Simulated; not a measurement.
mer-MnBr3(py)3 (C₁₅H₁₅Br₃MnN₃), relaxed as a quintet with UKS r2SCAN-D4/def2-SVP, starting from the GFN2-xTB geometry. Force threshold 0.03 eV/Å.

Single mean-field runs in def2-SVP are fitted with def2-universal-jkfit. The charge 0 quintet is spin-contaminated (final ⟨S²⟩ up to 6.14, 6.00 for a pure state).

Start:

```xyz
37

Br   -0.891    2.318    0.263
Br    1.914   -1.421    0.725
Br    2.012    1.744    1.922
C    -0.295   -1.268   -1.809
C    -1.107   -2.009   -2.649
C    -2.454   -2.129   -2.347
C    -2.930   -1.492   -1.213
C    -2.050   -0.762   -0.434
C     1.230    1.843   -2.524
C     1.928    2.506   -3.518
C     3.313    2.512   -3.467
C     3.939    1.849   -2.425
C     3.157    1.214   -1.474
C    -0.925   -1.568    2.823
C    -1.374   -2.022    4.050
C    -1.667   -1.094    5.036
C    -1.503    0.251    4.747
C    -1.050    0.611    3.489
Mn    0.593    0.519    0.570
N    -0.753   -0.651   -0.720
N     1.827    1.210   -1.517
N    -0.761   -0.278    2.542
H     0.764   -1.173   -2.015
H    -0.682   -2.484   -3.519
H    -3.114   -2.703   -2.979
H    -3.969   -1.551   -0.930
H    -2.401   -0.243    0.448
H     0.147    1.824   -2.531
H     1.393    3.008   -4.308
H     3.890    3.024   -4.223
H     5.013    1.823   -2.340
H     3.617    0.687   -0.648
H    -0.680   -2.268    2.033
H    -1.484   -3.081    4.225
H    -2.013   -1.412    6.008
H    -1.718    1.013    5.479
H    -0.915    1.654    3.232
```

Estimate the energy that the relaxation releases and the steps that it takes.

8.4 kcal/mol, in 9 steps; 61 s on 2 threads of AMD EPYC 7R13 on a shared host and a share (18 GiB) of an NVIDIA H100 80GB HBM3. The force fell under the threshold at step 5, but the optimiser went on and released 0.010 eV more. No frequencies were taken in this run, so the end may be a saddle point.

Does the start keep its bonding and symmetry?

By distances, no bond broke or formed. The bond that changes most is Mn19–N22, from 2.52 to 2.33 Å (atoms count from 1). Point group C2 at the start, C2 at the end, both within 0.05 Å.

Predict the relaxed structure.


```xyz
37

Br   -0.896    2.470    0.436
Br    2.146   -1.393    0.754
Br    2.161    1.869    2.060
C    -0.159   -1.291   -1.635
C    -0.981   -2.035   -2.480
C    -2.358   -2.041   -2.249
C    -2.861   -1.291   -1.184
C    -1.974   -0.554   -0.400
C     1.062    1.790   -2.344
C     1.695    2.307   -3.473
C     3.091    2.290   -3.524
C     3.795    1.753   -2.444
C     3.079    1.250   -1.357
C    -0.779   -1.546    2.614
C    -1.410   -2.060    3.746
C    -1.804   -1.175    4.752
C    -1.554    0.188    4.582
C    -0.924    0.616    3.413
Mn    0.687    0.592    0.655
N    -0.648   -0.561   -0.619
N     1.738    1.267   -1.310
N    -0.546   -0.235    2.447
H     0.929   -1.285   -1.749
H    -0.537   -2.604   -3.300
H    -3.029   -2.621   -2.888
H    -3.930   -1.262   -0.960
H    -2.320    0.080    0.420
H    -0.029    1.809   -2.242
H     1.101    2.724   -4.291
H     3.622    2.694   -4.391
H     4.888    1.724   -2.435
H     3.582    0.817   -0.486
H    -0.422   -2.201    1.812
H    -1.577   -3.137    3.836
H    -2.295   -1.543    5.658
H    -1.838    0.919    5.344
H    -0.706    1.674    3.229
```
Bond lengths: 12 × C–C 1.39 to 1.40 Å; 6 × C–N 1.34 Å; 3 × Mn–N 2.18 to 2.33 Å; 3 × Br–Mn 2.40 to 2.47 Å; 15 × C–H 1.09 to 1.10 Å.
